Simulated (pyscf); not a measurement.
F–Si•(F)–C(F)(F)–O–Si(F)(F)–F, doublet

Gas-phase minimum from PySCF at ωB97X-D3(BJ)/def2-SVP, one conformer. F–Si•(F)–C(F)(F)–O–Si(F)(F)–F lies 47.7 kcal/mol over its isomer F–C•(O–Si(F)(F)–F)–Si(F)(F)–F (electronic energy, ωB97M-D3(BJ)/def2-TZVP). 

```
O
C 1 1.3653
F 2 1.3496 1 109.85
F 2 1.3608 3 106.73 1 -118.45
Si 1 1.6512 2 126.89 3 -82.44
F 5 1.5902 1 106.85 2 159.53
F 5 1.5918 6 108.99 1 -119.95
F 5 1.5923 6 109.96 7 -119.50
Si 2 1.9447 3 110.75 4 -120.28
F 9 1.6161 2 105.77 3 -64.33
F 9 1.6169 10 107.93 2 112.53
```
Charge 0, spin multiplicity 2.

Properties at ωB97X-D3(BJ)/def2-SVP:

```json
{
  "harmonic_wavenumbers_unscaled": "21, 24, 42, 69, 117, 122, 219, 224, 238, 281, 332, 344, 351, 357, 457, 533, 566, 729, 811, 878, 962, 971, 1029, 1034, 1154, 1190, 1275 cm⁻¹",
  "zero_point_energy": "20.5 kcal/mol",
  "rotational_symmetry_number": "1",
  "Entropy of this conformer at 298 K and 1 atm, rigid rotor and harmonic oscillator, modes under 100 cm⁻¹ raised to 100": "458.9 J/(mol K)",
  "dipole_moment": "1.45 D",
  "Spin expectation value S2": "0.752"
}
```

Single-point totals, which compare only within one level:

```csv
level,total energy (hartree)
ωB97X-D3(BJ)/def2-TZVP,-1392.03482
PBE/def2-TZVP,-1390.87285
r²SCAN/def2-TZVP,-1391.56984
B3LYP-D3(BJ)/def2-TZVP,-1391.99476
PBE0-D3(BJ)/def2-TZVP,-1390.92563
M06-2X/def2-TZVP,-1391.65104
ωB97M-D3(BJ)/def2-TZVP,-1392.17833
```

The lowest mode is so soft that the shape along it may change with the basis. Soft torsions are taken as harmonic, which can shift the entropy by several J/(mol K).
